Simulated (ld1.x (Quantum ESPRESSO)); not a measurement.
# PBE PAW dataset for Np (Z = 93), scalar-relativistic all-electron reference.

- Element: neptunium (Np)
- Generator: ld1.x (Quantum ESPRESSO) 7.5
- Type: PAW
- Functional: PBE
- Relativity: scalar-relativistic
- Frozen core: [Xe] 4f14 5d10
- Valence charge: 15
- Reference configuration: 5f5 6s2 6p6 6d0 7s2 7p0
- Partial waves: 6s (bound): rcut 1.85, rcutus 1.95 bohr; 7s (bound): rcut 1.85, rcutus 1.95 bohr; 6p (bound): rcut 2.65, rcutus 2.90 bohr; 7p (bound, empty): rcut 2.65, rcutus 2.90 bohr; 6d (bound, empty): rcut 3.15, rcutus 3.70 bohr; 6d channel at 4.15 Ry: rcut 3.15, rcutus 3.70 bohr; 5f (bound): rcut 1.40, rcutus 1.75 bohr; 5f channel at 0.85 Ry: rcut 1.40, rcutus 1.75 bohr
- Local potential: all-electron potential smoothed inside 3.05 bohr (lloc = -2)
- Core correction: a·sin(br)/r model core, default radius (ld1.x builds one for every PAW set, though the input has nlcc=.false.)
- Augmentation charge: BESSEL, radius 1.50 bohr

Poles of the logarithmic derivatives, all-electron (AE) and pseudo (PS). s: poles at 0.6, 4.6 (AE) and 0.6, 4.4 (PS) Ry. p: poles at -1.6, 1.6 (AE) and -1.6, 1.5 (PS) Ry. d: poles at 0.2, 3.2 (AE) and 0.3, 3.3 (PS) Ry. f: poles at -0.1, 2.1 (AE) and -0.1, 2.1 (PS) Ry. Test radius 4.00 bohr.

* Cutoffs needed: 45 Ry and 70 Ry (the cutoffs (Ry, on a coarse ladder) from which the occupation-weighted sum of valence levels, in a spherical-Bessel basis at the reference potential, stays within 10 and 1 mRy of its value at 400 Ry)
* Ghost test: no extra level below or beside the all-electron valence levels (s, p, d, f tested) (spherical-Bessel basis up to 400 Ry, 20 bohr box)
* Largest excitation error: +195 meV (all-electron minus pseudo) for 5f4 6s2 6p6 6d0 7s2 7p1, out of 7 test configurations
* Lowest eigenvalue of the overlap operator: 0.08 (p channel)

The run behind this took 4.1 s (wall time) on one thread (processor not recorded).
